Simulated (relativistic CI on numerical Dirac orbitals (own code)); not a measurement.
Es41+: sensitivity of the levels to the model

Base calculation: Dirac-Coulomb-Breit CI, KLI orbitals optimised for each configuration, model QED (radiative potential, 1s self-energy scaled to tabulated hydrogen-like ionisation energies), unscaled Slater integrals.

Configurations in the expansion (outside the closed core [Ar] 3d10): 4s2 4p6 4d10 4f12, 4s2 4p6 4d9 4f13, 4s2 4p6 4d10 4f11 5s, 4s2 4p6 4d8 4f14, 4s2 4p6 4d10 4f10 5s2, 4s2 4p6 4d10 4f11 5p, 4s2 4p5 4d10 4f13, 4s2 4p6 4d10 4f10 5s 5p, 4s2 4p6 4d10 4f11 5d, 4s2 4p6 4d10 4f10 5p2, 4s2 4p6 4d9 4f12 5s, 4s2 4p6 4d10 4f10 5s 5d, 4s2 4p6 4d9 4f11 5s2, 4s 4p6 4d10 4f13, 4s2 4p4 4d10 4f14, 4s2 4p6 4d10 4f11 5f, 4s2 4p6 4d8 4f13 5s, 4s2 4p6 4d9 4f12 5p, 4s2 4p6 4d10 4f11 6s, 4s2 4p5 4d9 4f14, 4s2 4p6 4d10 4f11 5g, 4s2 4p6 4d10 4f11 6p, 4s2 4p6 4d8 4f13 5d, 4s2 4p6 4d10 4f11 6d, 4s2 4p5 4d10 4f12 5s, 4p6 4d10 4f14, 4s2 4p6 4d10 4f11 7s, 4s 4p6 4d9 4f14, 4s2 4p4 4d10 4f13 5s, 4s 4p6 4d10 4f12 5s, 4s 4p5 4d10 4f14, 4s 4p5 4d10 4f13 5s, 4p6 4d10 4f13 5s, 4s 4p6 4d10 4f12 6s. Levels of other configurations are missing.

The lowest level and the first level of each name with at least 55 % of one term (blank where a level has no safe partner in the second run):

```
                     Level  Base (cm⁻¹)  Shift (cm⁻¹)
    4s2 4p6 4d10 4f12 3H_6            0             0
    4s2 4p6 4d10 4f12 3F_4        13879         +1705
    4s2 4p6 4d10 4f12 3H_5       142769          -119
    4s2 4p6 4d10 4f12 3P_0       150017         +7491
    4s2 4p6 4d10 4f12 3F_3       164676         +1342
    4s2 4p6 4d10 4f12 3P_2       211582         +2848
    4s2 4p6 4d10 4f12 1I_6       225783          +119
    4s2 4p6 4d10 4f12 3P_1       243873         +3934
    4s2 4p6 4d10 4f12 3H_4       300188          +486
    4s2 4p6 4d10 4f12 1S_0       459242         +9589
4s2 4p6 4d10 4f11 5s 5I°_8      2273979         +3635
4s2 4p6 4d10 4f11 5s 3I°_7      2293175         +4171
4s2 4p6 4d10 4f11 5s 3D°_3      2390756        +10289
4s2 4p6 4d10 4f11 5s 5I°_7      2418680         +3421
```

At this charge energies of transitions that change n are usually good to better than 1 %, and those within a shell (Δn = 0) to a few per cent.

Question: One thing was changed in a second run, which moved the levels as shown. Which?
A. Breit term removed
B. P86 correlation estimate
C. non-relativistic limit
D. QED terms removed
E. only the first 3 configurations

Answer: E. Only the first 3 configurations. With fewer configurations the levels that remain lose their mixing partners.

LS names give the leading component of a level, which can be under half, so a name can repeat, a term be missing and a line seem to break the LS rules.

Timing: of two timed runs behind this, the shorter took 0.3 s of wall time and the longer 18 s, on one thread (processor not recorded).
